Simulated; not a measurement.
Program: an electronic-structure code.

Input file:

```yaml
crystal:
  periodic: [false, false, false]
  atoms:
    - { symbol: W, position_ang: [0.242416, -0.39451, 0.39885] }
    - { symbol: F, position_ang: [1.612801, 0.626079, 1.136685] }
    - { symbol: H, position_ang: [1.395341, -1.303569, -0.394678] }
    - { symbol: H, position_ang: [-0.66449, 2.197171, 0.668248] }
    - { symbol: H, position_ang: [-1.172435, 1.793102, 1.070994] }
    - { symbol: H, position_ang: [0.422095, -2.025961, 0.6499] }
    - { symbol: F, position_ang: [-0.417616, 0.069618, -1.279294] }
    - { symbol: Cl, position_ang: [-1.418111, -0.961929, 1.899295] }
magnetization:
  spin_polarized: true
  initial_magnetization: 1
basis:
  gaussian: { orbitals: def2-SVP }
hamiltonian:
  xc: pbe0
  dispersion: d4
neb:
  order_check: false
  images: 7
  f_tol: 0.03
  max_iterations: 8
  final_atoms:
    - { symbol: W, position_ang: [0.242416, -0.39451, 0.39885] }
    - { symbol: F, position_ang: [1.612801, 0.626079, 1.136685] }
    - { symbol: H, position_ang: [1.395341, -1.303569, -0.394678] }
    - { symbol: H, position_ang: [-0.66449, 2.197171, 0.668248] }
    - { symbol: H, position_ang: [-1.172435, 1.793102, 1.070994] }
    - { symbol: H, position_ang: [0.422095, -2.025961, 0.6499] }
    - { symbol: F, position_ang: [-0.417616, 0.069618, -1.279294] }
    - { symbol: Cl, position_ang: [-1.418111, -0.961929, 1.899295] }
  initial_path: idpp
```

Launched with:

```bash
$ dft run input.yaml --threads 4 --pin off --max-ram 5120MiB --backend cpu --events-out ev --progress --plain --runs-dir out
```

Question: What happens when this is run?

Answer: The input was rejected before any iteration.

```
Error: invalid value for `neb.final_atoms`: is identical to crystal.atoms — the two endpoints must differ for a path to exist
```

The PBE0-D4/def2-SVP path search behind this (8 atoms in its input) lasted 0.02 s of wall time on 4 threads of Arm Neoverse V2. The host was shared, so the time is rough. The program was a development build.
